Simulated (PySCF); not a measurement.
Bonds: Ge1-C3 1.956 Å, Ge1-C7 1.957 Å, Ge1-C11 1.956 Å. Ge1 carries H2; C3 carries H4, H5, H6; C7 carries H8, H9, H10; C11 carries H12, H13, H14.

Geometry: PBE0-D3(BJ)/def2-SVP; GIAO absolute shieldings from PySCF, gas phase, non-relativistic, averaged over equivalent atoms.

At PBE0/pcSseg-1 (pcSseg-2 on Ge) (164 basis functions, 26 s wall time on 1 thread of an Arm Neoverse V1, shared host):
```csv
atoms,σ (ppm)
Ge1,1394.0
H2,27.05
H4/H5/H6/H8/H9/H10/H12/H13/H14,31.04
C3/C7/C11,186.8
```

**Question.** What do these become at PBE/pcSseg-1 (pcSseg-2 on Ge)?

**Answer.** 
```csv
atoms,σ at PBE/pcSseg-1 (pcSseg-2 on Ge),change
Ge1,1329.0,-65.0
H2,26.81,-0.24
H4/H5/H6/H8/H9/H10/H12/H13/H14,30.95,-0.09
C3/C7/C11,181.7,-5.1
```

The largest change is at Ge1 (germanium bonded to 3 C, H). Cost: 164 basis functions, 24 s wall time on 1 thread of an Arm Neoverse V1, shared host.

Relativistic effects, spin–orbit coupling among them, are left out; they matter for Ge and for the light atoms bonded to it.
